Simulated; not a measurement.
Results of a calculation; reference values are marked as such.
As, configuration [Ar] 3d9 4s2 4p3 5s1 (not the ground configuration).

Level of theory: scalar-relativistic Kohn-Sham, PBE, spin-polarised, spherical densities, point nucleus; open shells are filled with parallel spins first (a radial shooting solver on a logarithmic mesh with Libxc functionals).

Energy parts (Ry):
total: -4518.34993
kinetic: 4605.59876
electron-nucleus: -10857.16087
Hartree: 1899.13704
exchange-correlation: -165.92487

Orbitals (lengths in bohr, moments of r in powers of bohr; r(90%) holds 90 % of the orbital's charge):
orbital  occ.  eigenvalue (Ry)       <r^4>      <r>  r(90%)   <1/r>
1s up       1        -862.6793  0.00001999  0.04550  0.0813   33.47
1s down     1        -862.6664  0.00001999  0.04550  0.0813   33.47
2s up       1        -110.7112    0.004072   0.2028   0.314   7.367
2s down     1        -110.6377    0.004065   0.2027   0.313   7.370
2p up       3        -97.23965    0.002975   0.1773   0.289   7.219
2p down     3        -97.17804    0.002969   0.1772   0.289   7.221
3s up       1        -15.23909      0.2620   0.5934   0.884   2.406
3s down     1        -15.11392      0.2624   0.5938   0.885   2.403
3p up       3        -11.05965      0.3243   0.6097   0.932   2.258
3p down     3        -10.93355      0.3241   0.6101   0.933   2.255
3d up       5         -4.19015      0.6276   0.6514    1.08   1.962
3d down     4         -4.05582      0.6165   0.6507    1.08   1.962
4s up       1         -1.62548       21.14    1.790    2.65  0.7374
4s down     1         -1.40599       22.01    1.794    2.67  0.7405
4p up       3         -0.82494       50.50    2.165    3.28  0.6039
4p down     0         -0.61107       59.48    2.227    3.43  0.5922
5s up       1         -0.16013        2347    5.805    8.62  0.2182
5p up       0         -0.06413        8896    8.045    12.1  0.1559
4d up       0         -0.03143        8046    6.916    11.7  0.1991

The highest occupied level is 5s up at -2.179 eV. The configuration is held as typed, so some empty levels lie below it. Summed over all electrons, <r^2> = 70.59 bohr^2, which gives a Langevin (diamagnetic) susceptibility term of -55.9 x 10^-6 cm^3/mol.

Run time: the run behind this needed 0.3 s of wall time on one thread (processor not recorded).
